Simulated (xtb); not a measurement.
Cl$_{4}$MoO, triplet, geometry from GFN2-xTB (such geometries of metal compounds can be far from the true shape) (Mo(VI) is d⁰ here, so the ground state should be a singlet; this triplet is an excited state, in a distorted shape with two Cl atoms partly bonded to each other).

xtb was given this input:
```
$ xtb mol.xyz --gfn 2 --uhf 2 --alpb water --json

# file mol.xyz
6

Mo     0.48749864    -0.17709820     0.15070901
O      1.38127443    -0.74911435     1.38941818
Cl    -1.65814993    -0.20351762    -1.22695926
Cl     0.06111374     2.01757753     0.56074168
Cl     1.49379273    -0.55592510    -1.72486824
Cl    -1.75117642    -0.46807367     1.36490205
```

### Question
What does this run give for the partial charges in atom order, dipole moment, total energy?

### Answer

```json
{
 "partial_charges_in_atom_order": "Mo1 0.83, O2 -0.48, Cl3 -0.09, Cl4 -0.15, Cl5 -0.07, Cl6 -0.05",
 "dipole_moment": "2.89 D",
 "total_energy": "-24.4282 Eh"
}
```
